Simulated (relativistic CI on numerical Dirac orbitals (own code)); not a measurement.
What each ingredient does to the levels of Md⁸⁹⁺

Base calculation: Dirac-Coulomb-Breit CI, separate exchange-only KLI orbitals for each configuration, model QED, unscaled Slater integrals.

Configuration list (outside the closed core [Ne]): 3s2, 3s 3p, 3p2, 3s 3d, 3d2, 3p 3d, 3p 4s, 3s 4s, 3d 4s, 3s 4p, 3s 4d, 3s 4f, 3s 5s, 3s 5p, 4s2, 3s 5d. Levels of other configurations are missing.

The lowest level and the first level of each name with at least 55 % of one term (blank where a level has no safe partner in the second run):

| Level | Base (eV) | Shift (eV) |
| --- | --- | --- |
| 3s2 1S_0 | 0.00 | 0.00 |
| 3s 3p 3P°_0 | 237.89 | +0.11 |
| 3s 3p 3P°_1 | 263.18 | +0.83 |
| 3p2 3P_0 | 561.57 | +0.53 |
| 3s 3p 3P°_2 | 1966.78 | +0.09 |
| 3s 3p 1P°_1 | 2022.41 | +2.31 |
| 3p2 3P_1 | 2266.86 | +0.15 |
| 3s 3d 3D_1 | 2283.19 |  |
| 3p 3d 3F°_2 | 2535.80 |  |
| 3s 3d 3D_3 | 2628.91 |  |
| 3s 3d 1D_2 | 2654.03 |  |
| 3p2 3P_2 | 4005.31 | -0.32 |
| 3p2 1S_0 | 4035.31 | +3.06 |
| 3p 3d 3P°_1 | 4303.41 |  |

At this charge energies of transitions that change n are usually good to better than 1 %, and those within a shell (Δn = 0) to a few per cent.

Q: One thing was changed in a second run, which moved the levels as shown. Which?
A. QED terms removed
B. configuration mixing switched off
C. Breit term removed
D. only the first 3 configurations

A: D. Only the first 3 configurations. With fewer configurations the levels that remain lose their mixing partners.

LS names give the leading component of a level, which can be under half, so a name can repeat, a term be missing and a line seem to break the LS rules.

Of two timed runs behind this, the shorter took 0.12 s of wall time and the longer 1.1 s, on one thread (processor not recorded).
